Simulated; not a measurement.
Reaction: CsCl (SMILES [Cl][Cs]) → CsCl+ (parent SMILES [Cs][Cl], doublet) + e-
Each species at its own B3LYP-D3(BJ)/def2-TZVP minimum.

Total energies in hartree. Open shells are spin-unrestricted; no spin-orbit coupling. Correlated methods leave the cores frozen (noble-gas shells, and filled d and f shells in the p block). Past Kr the def2 sets carry scalar-relativistic core potentials. The spin of ClCs+ (parent SMILES [Cl][Cs], doublet) was assumed, and the state is the lowest solution found for it.

| species | HF/def2-TZVPP | CCSD(T)/def2-TZVPP | HF/def2-QZVPP | CCSD(T)/def2-QZVPP | CCSDT(Q)/def2-QZVPP |
|---|---|---|---|---|---|
| 1: CsCl (SMILES [Cs][Cl]) | -479.45339 | -479.67704 | -479.46830 | -479.71633 | -479.71721 |
| 2: CsCl+ (parent SMILES [Cs][Cl], doublet) | -479.20687 | -479.39468 | -479.21968 | -479.42534 | -479.42632 |

Work out the adiabatic ionisation energy (electronic) in eV: take Hartree-Fock from def2-QZVPP, extrapolate the CCSD(T) correlation energy as X^-3 (X = 3, 4), and add CCSDT(Q) - CCSD(T) in def2-QZVPP. 1 hartree = 27.211 eV.


Species 1: correlation (64·(-0.24803) - 27·(-0.22365))/37 = -0.26582; step -0.00088; E1 = -479.46830 + (-0.26582) + (-0.00088) = -479.73500
Species 2: correlation (64·(-0.20566) - 27·(-0.18781))/37 = -0.21869; step -0.00098; E2 = -479.21968 + (-0.21869) + (-0.00098) = -479.43935
-1·E1 +1·E2 = 0.29565 hartree, or 8.05 eV when the energies are carried unrounded (the rounded figures above land just below, in the last digit).
